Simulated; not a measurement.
Reactions of C2H5ClO2Si, SMILES `O[SiH2]C(O)=CCl`.

Isolated molecules relaxed with PBE0-D4/def2-TZVP; ΔE leaves out vibrations. CBS: MP2 limit from def2 TZ/QZ plus the TZ coupled-cluster correction, frozen cores. This one scheme is used for every species. Double bonds are as drawn, so ΔE can hold a change between cis and trans. DFT in def2-TZVPP. def2 core potentials past Kr. For Te outer-core shells are correlated without core-valence functions, which leaves a few kJ/mol of doubt a bond. One conformer a species, not always the lowest.

```tsv
reaction	ωB97M-V (kJ/mol)	B2PLYP (kJ/mol)
`O[SiH2]/C(O)=C\Cl` + H₂Te → `O[SiH2][TeH]` + `O/C=C\Cl`	-67	-73
`O[SiH2]/C(O)=C\Cl` + `O[SiH2][SiH3]` → `O[SiH2]O[SiH2][SiH3]` + `O/C=C\Cl`	-137	-144
`O[SiH2]/C(O)=C\Cl` + `CO[SiH2]S` → `CO[SiH2]S[SiH2]O` + `O/C=C\Cl`	-97	-95
`O[SiH2]/C(O)=C\Cl` + `FC[SiH3]` → `O[SiH2][SiH2]CF` + `O/C=C\Cl`	7	1
`O[SiH2]/C(O)=C\Cl` + `O[Si](F)(Cl)Cl` → `O[SiH2]O[Si](F)(Cl)Cl` + `O/C=C\Cl`	-137	-144
`O[SiH2]/C(O)=C\Cl` + CH₄ → `C/C(O)=C/Cl` + `O[SiH3]`	20	16
```

Give the CCSD(T)/CBS values in the same order. (Best estimate.)

Computed: -74, -140, -98, 2, -140, 18 kJ/mol.

Largest T1 diagnostic: 0.012, for `O[SiH2]O[SiH2][SiH3]`.

Wall times of runs on species here: PBE0-D4/def2-TZVP vibrational analysis (10 runs), 1.5 s to 1.9 min each. They ran on 2 to 4 threads of various AMD EPYC, Arm Neoverse and Intel Xeon processors (where recorded), plus one NVIDIA H100 GPU for one of the runs. Some shared hosts and GPUs; development build.
